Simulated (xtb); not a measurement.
Intended: C$_{2}$H$_{8}$Si (SMILES C[SiH2]C), singlet, at a GFN2-xTB geometry, xtb with GFN2-xTB with ALPB(water).

Here is a job for xtb.
```
$ xtb mol.xyz --gfn 2 --chrg 0 --uhf 0 --alpb water --json

# file mol.xyz
11

Si    0.03546107   -0.43348006   -0.37037273
C     1.45753028    0.73873281    0.08712166
C    -1.52290395    0.06040205    0.59567275
H     0.40740896   -1.81447085   -0.03255476
H    -0,23071309   -0.34547884   -1.81294296
H     1.21576604    1.77029475   -0.15390745
H     2.36525377    0.48151727   -0.45044984
H     1.68282158    0.69510725    1.14919776
H    -2.35613024   -0.59304426    0.35515928
H    -1.82783780    1.07758693    0.36542227
H    -1.36078226    0.00239943    1.66852748
```

It wrote (shortened):

```
   ID    Z sym.   atoms
    1   14 Si     1
    2    6 C      2, 3
    3    1 H      4-11

           -------------------------------------------------
          |                Calculation Setup                |
           -------------------------------------------------

           -------------------------------------------------
          |                 G F N 2 - x T B                 |
           -------------------------------------------------

      * Solvation model:               ALPB
        Solvent                        water
        Parameter file                 internal GFN2-xTB/ALPB
        Dielectric constant                8.0200E+01
        Reference state                gsolv [1 M gas/solution]
        Free energy shift                  1.0808E-03 Eh       6.7819E-01 kcal/mol
        Temperature                        2.9815E+02 K
        Density                            1.0000E+00 kg/L
        Solvent mass                       1.8000E+01 g/mol
        Interaction kernel             P16
        Born radius scaling (c1)           1.4744E+00
        Born radii integrator          GBOBC
        Born offset                        0.0000E+00 a0       0.0000E+00 AA
        H-bond correction              true
        Ion screening                  false
        Surface tension                    1.0000E-05 Eh       1.5569E+01 dyn/cm
        Grid points                               230 per atom

          ...................................................
          :                      SETUP                      :
          :.................................................:
          :  # basis functions                  26          :
          :  # atomic orbitals                  25          :
          :  # shells                           15          :
          :  # electrons                        20          :
          :  max. iterations                   250          :
          :  Hamiltonian                  GFN2-xTB          :
          :  restarted?                      false          :
          :  GBSA solvation                   true          :
          :  PC potential                    false          :
          :  electronic temp.          300.0000000     K    :
          :  accuracy                    1.0000000          :
          :  -> integral cutoff          0.2500000E+02      :
          :  -> integral neglect         0.1000000E-07      :
          :  -> SCF convergence          0.1000000E-05 Eh   :
[...]
         :: total energy             -10.073515789887 Eh    ::
[...]
     7   1 H        0.925     0.017     2.781     2.608
     8   1 H        0.925     0.020     2.726     2.582
     9   1 H        0.925     0.026     2.644     2.543
    10   1 H        0.925     0.035     2.522     2.483
    11   1 H        0.925     0.040     2.447     2.446

 Mol. C6AA /au·bohr⁶  :       1174.100753
 Mol. C8AA /au·bohr⁸  :      34940.971329
 Mol. α(0) /au        :         56.255252

Wiberg/Mayer (AO) data.
largest (>0.10) Wiberg bond orders for each atom

 ---------------------------------------------------------------------------
     #   Z sym  total        # sym  WBO       # sym  WBO       # sym  WBO
 ---------------------------------------------------------------------------
     1  14 Si   3.657 --     3 C    0.922     2 C    0.910     5 H    0.893
                             4 H    0.889
     2   6 C    3.974 --     7 H    0.995     8 H    0.992     6 H    0.990
                             1 Si   0.910
     3   6 C    3.981 --     9 H    0.992    10 H    0.987    11 H    0.984
                             1 Si   0.922
     4   1 H    0.987 --     1 Si   0.889
     5   1 H    0.990 --     1 Si   0.893
     6   1 H    0.999 --     2 C    0.990
     7   1 H    1.000 --     2 C    0.995
     8   1 H    1.000 --     2 C    0.992
     9   1 H    0.999 --     3 C    0.992
    10   1 H    0.999 --     3 C    0.987
    11   1 H    0.998 --     3 C    0.984
 ---------------------------------------------------------------------------

Topologies differ in total number of bonds
Writing topology from bond orders to xtbtopo.mol

molecular dipole:
                 x           y           z       tot (Debye)
 q only:       -0.180      -0.064      -0.047
   full:       -0.209       0.160       0.135       0.752
molecular quadrupole (traceless):
                xx          xy          yy          xz          yz          zz
 q only:       -0.636      -0.324       0.099       0.189      -0.011       0.537
  q+dip:       -0.344      -0.225      -0.126      -0.122      -0.446       0.471
   full:        0.388       0.106      -0.385       0.092      -0.227      -0.003

           -------------------------------------------------
          | TOTAL ENERGY              -10.073515789887 Eh   |
          | GRADIENT NORM               0.017503174366 Eh/α |
          | HOMO-LUMO GAP               6.353798173774 eV   |
           -------------------------------------------------

normal termination of xtb
```

**Question.** Find the mistake and give the fix.

**Answer.** A coordinate of atom 5 has a decimal comma. The run ends without an error, but with the wrong result: -10.07352 Eh against -10.07519 Eh for the correct input (1.05 kcal/mol). Signs: gap 6.35 eV in place of 6.49 eV; gradient norm 0.018 Eh/bohr in place of 0.003 Eh/bohr. Mend: use a decimal point.
```diff
-H    -0,23071309   -0.34547884   -1.81294296
+H     -0.23071309    -0.34547884    -1.81294296
```
